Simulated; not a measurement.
C$_{2}$H$_{10}$Al$_{2}$, singlet, geometry from GFN2-xTB (such geometries of metal compounds can be far from the true shape); CAM-B3LYP/def2-TZVPD run with an electronic-structure code.

Here is a job for the program.
Input:
```yaml
crystal:
  periodic: [false, false, false]
  atoms:
    - {symbol: Al, position_ang: [1.28587007, -0.01924140, 0.23634345]}
    - {symbol: Al, position_ang: [-1.29200962, 0.02037869, 0.19996536]}
    - {symbol: C, position_ang: [0.03020382, 1.65495148, -0.33790910]}
    - {symbol: H, position_ang: [0.90325888, 2.29361896, -0.11210850]}
    - {symbol: H, position_ang: [-0.82883831, 2.32024001, -0.13655122]}
    - {symbol: H, position_ang: [0.04397470, 1.53822357, -1.44089272]}
    - {symbol: H, position_ang: [1.68647774, -0.02183312, 1.73383751]}
    - {symbol: H, position_ang: [2.41404963, -0.03917496, -0.83326171]}
    - {symbol: C, position_ang: [-0.02080537, -1.65669245, -0.32999467]}
    - {symbol: H, position_ang: [-0.89991503, -2.29423838, -0.12552317]}
    - {symbol: H, position_ang: [0.83218216, -2.32085943, -0.10108045]}
    - {symbol: H, position_ang: [-0.00352717, -1.54571609, -1.43352248]}
    - {symbol: H, position_ang: [-1.73459404, 0.03074621, 1.68556060]}
    - {symbol: H, position_ang: [-2.38964514, 0.03465426, -0.90104968]}
basis:
  gaussian:
    orbitals: def2-TZVPD
hamiltonian:
  xc: cam_b3lyp
```

The log (banner, timings and long lists left out):

```
Functional definition: CAM-B3LYP
1404 factors; their error is unknown
692 factors; integrals over basis functions are off by at most 6.2e-6 eV
mean field evaluation 1: about -15423.7449 eV, gradient 5.6e1 eV
mean field evaluation 2: about -15424.7191 eV, gradient 5.0e1 eV
mean field evaluation 4: about -15430.7007 eV, gradient 6.8e-1 eV
mean field evaluation 8: about -15430.7025 eV, gradient 3.4e-1 eV
mean field evaluation 16: about -15430.7026 eV, gradient 3.2e-5 eV
mean field -15430.70263775 eV, -567.0678626313 hartree, gradient 3.2e-5 eV, S^2 0.000000; 0 other end points of the search recorded, 0 dependent functions left out
reference -15430.70281309 eV, -567.0678690751 hartree; 24, 24 occupied and 226, 226 virtual orbitals, 1404 factors
Total energy: -15430.70281309 eV, -567.0678690751 hartree
```
